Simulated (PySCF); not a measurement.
Predicted microwave data (B3LYP/def2-SVPD in PySCF (dipole) on a GFN2-xTB geometry, gas phase) for one isomer of C3H11NOSi2:

```
Rotational constants : A = 3211, B = 961.5, C = 807.5 MHz
Dipole components    : |μa| = 0.64 D, |μb| = 0.97 D, |μc| = 0.34 D
Inertial defect      : -57.12 u·Å²
κ                    : -0.87
```

**Question.** Which candidate fits, each taken in the one conformer that was computed?
A. `[CH3:1][O:2][SiH2:3]/[CH:4]=[CH:5]\[SiH2:6][NH2:7]` with C1–O2–Si3–C4 -57°, O2–Si3–C4–C5 -43°, C4–C5–Si6–N7 -177°, C5–Si6–N7–H 49° and -175°
B. `[CH3:1][NH:2][SiH2:3][C:4](=[O:5])[SiH2:6][CH3:7]` with C1–N2–Si3–C4 -60°, N2–Si3–C4–O5 37°, Si3–C4–Si6–C7 -46°
C. `[NH2:1][Si@@H:2]([O:3][SiH3:4])[CH:5]1[CH2:6][CH2:7]1` with H–N1–Si2–O3 46° and -174°, N1–Si2–O3–Si4 30°, N1–Si2–C5–C6 148°
D. `[CH3:1][O:2][SiH2:3]/[CH:4]=[CH:5]/[SiH2:6][NH2:7]` with C1–O2–Si3–C4 -57°, O2–Si3–C4–C5 155°, C4–C5–Si6–N7 160°, C5–Si6–N7–H -47° and 175°
E. `[CH2:1]=[C:2]([CH3:3])[Si@H:4]([NH2:5])[O:6][SiH3:7]` with C1–C2–Si4–N5 129°, C2–Si4–N5–H -165° and 57°, C2–Si4–O6–Si7 42°
F. `[CH2:1]=[CH:2][CH2:3][Si@@H:4]([OH:5])[SiH2:6][NH2:7]` with C1–C2–C3–Si4 -101°, C2–C3–Si4–O5 -56°, C3–Si4–O5–H -52°, C3–Si4–Si6–N7 -165°, Si4–Si6–N7–H 45° and -177°

**Answer.** C. It is N[Si@@H](O[SiH3])C1CC1, an asymmetric top, point group C1. The candidates at the same level (rigid rotor, commonest isotopes):

| SMILES | A (MHz) | B (MHz) | C (MHz) | μa (D) | μb (D) | μc (D) | Δ (u·Å²) | point group | rotor |
| --- | --- | --- | --- | --- | --- | --- | --- | --- | --- |
| N[Si@@H](O[SiH3])C1CC1 | 3211 | 961.5 | 807.5 | 0.64 | 0.97 | 0.34 | -57.12 | C1 | asymmetric top |
| CN[SiH2]C(=O)[SiH2]C | 3550 | 849.6 | 737.1 | 0.47 | 1.61 | 0.76 | -51.59 | C1 | near-prolate asymmetric top |
| CO[SiH2]/C=C\[SiH2]N | 2860 | 978.6 | 823.4 | 1.08 | 0.40 | 0.72 | -79.38 | C1 | asymmetric top |
| C=C(C)[Si@H](N)O[SiH3] | 2700 | 1131 | 871.4 | 1.00 | 0.85 | 0.39 | -53.93 | C1 | asymmetric top |
| C=CC[Si@@H](O)[SiH2]N | 2395 | 1109 | 890.9 | 0.48 | 0.89 | 0.64 | -99.56 | C1 | asymmetric top |
| CO[SiH2]/C=C/[SiH2]N | 4738 | 560.0 | 536.1 | 1.09 | 1.45 | 1.33 | -66.41 | C1 | near-prolate asymmetric top |

`CO[SiH2]/C=C/[SiH2]N` has A 48 % too high; `C=C(C)[Si@H](N)O[SiH3]` has B 18 % too high; `CO[SiH2]/C=C\[SiH2]N` has A 11 % too low; `C=CC[Si@@H](O)[SiH2]N` has A 25 % too low; `CN[SiH2]C(=O)[SiH2]C` has B 12 % too low. No structure here is proved a minimum.

Timing: 6 timed runs behind this (TDDFT B3LYP/def2-SVPD; inputs of 18 atoms) took 52 to 99 s of wall time each (median 85 s), on one thread of Arm Neoverse N1 or Intel Xeon Platinum 8259CL. The hosts were shared, so the times are rough.
